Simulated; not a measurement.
Consider the ligand exchange at the Si–O bond: `CC[Si]OC` + NH₃ → `CC[Si]N` + CH₃OH.

Calculated with an electronic-structure code (gas phase, PBE0-D4/def2-TZVP geometries, no zero-point term in ΔE). CBS: MP2 limit from def2 TZ/QZ plus the TZ coupled-cluster correction, frozen cores. This one scheme is used for every species. Functionals use def2-TZVPP. Each species was taken in one conformer, which may not be the lowest.

`CC[Si]OC`:

Z-matrix (Å, degrees):
```
C
C 1 1.533
H 1 1.093 2 111.7
H 1 1.095 2 111.7 3 119.8
H 1 1.093 2 111.9 3 -120.5
Si 2 1.915 1 110.0 3 -67.2
H 2 1.096 1 109.7 3 175.3
H 2 1.096 1 110.7 3 58.2
O 6 1.646 2 103.5 1 77.3
C 9 1.407 6 134.4 2 3.1
H 10 1.093 9 108.9 6 131.3
H 10 1.093 9 109.5 6 -110.4
H 10 1.093 9 112.4 6 10.6
```

NH₃:

Z-matrix (Å, degrees):
```
N
H 1 1.013
H 1 1.013 2 107.1
H 1 1.013 2 107.1 3 -114.5
```

`CC[Si]N`:

```xyz
11

C    -1.112   -0.206   -0.465
C    -0.057   -1.073    0.205
Si    1.598   -0.321    0.800
N     1.368    1.308    0.345
H    -0.730    0.257   -1.379
H    -1.999   -0.781   -0.746
H    -1.451    0.597    0.196
H     0.231   -1.907   -0.452
H    -0.474   -1.575    1.090
H     2.073    2.008    0.517
H     0.554    1.694   -0.111
```

CH₃OH:

```xyz
6

C    -0.180    0.194   -0.239
O     0.950   -0.359    0.396
H     0.185    0.808   -1.063
H    -0.764    0.836    0.432
H    -0.843   -0.575   -0.655
H     0.653   -0.903    1.128
```

```csv
level,ΔE (kJ/mol)
PBE0-D4,14.7
r2SCANh-D4,16.5
BHLYP-D4,21.4
CAM-B3LYP,18.2
MP2/def2-TZVPP,20.0
CCSD/def2-TZVPP,19.4
CCSD(T)/def2-TZVPP,20.0
MP2/def2-QZVPP,19.7
```

Problem. What does CCSD(T)/CBS give? (An estimate is asked.)

Solution. Computed: +19.1 kJ/mol. The listed levels differ from it by -4.4, -2.6, 2.3, -0.9, 0.9, 0.3, 0.9, 0.6 kJ/mol.

Largest T1 diagnostic among the species: 0.013.

Leaving LDA and LC-ωPBE aside and taking each functional with its dispersion term where it has one, the values, not all of them listed here, spread over 9.3 kJ/mol, from HSE06-D4 to BLYP-D4. The D4 term adds +4.5 kJ/mol with B3LYP and +2.7 kJ/mol with PBE0; it sums over pairs of atoms, weighted by their polarisabilities, and B3LYP, whose exchange is more repulsive, gets the larger term. At CCSD(T), def2-SVP lies −8.0 kJ/mol from the extrapolated value and def2-TZVPP +0.9 kJ/mol.

B3LYP here is the variant with VWN-RPA as its local correlation; programs differ in this.

CCSD(T)/CBS has its own doubt, a few kJ/mol and more with outer-core shells, so smaller differences from it don't rank the levels.

Wall-clock times of runs on species here (4 to 13 atoms): LC-wPBE/def2-TZVPP single point, 0.75 s on 2 threads; PBE0-D4/def2-TZVPP single point (4 runs), 0.46 to 4.4 s each on 2 to 4 threads; CCSD(T)/def2-SVP single point (4 runs), 0.51 to 7.5 s each on 2 to 4 threads; PBE0-D4/def2-TZVP relaxation (4 runs), 2.4 to 46 s each on 2 to 4 threads; CCSD(T)/def2-QZVPP single point (2 runs), 10 to 87 s each on 2 threads; PBE0-D4/def2-TZVP vibrational analysis (4 runs), 7.5 s to 4.2 min each on 2 to 4 threads. The processor was AMD EPYC 7R13 (where recorded). Some hosts were shared, so the times are rough. The program was a development build.
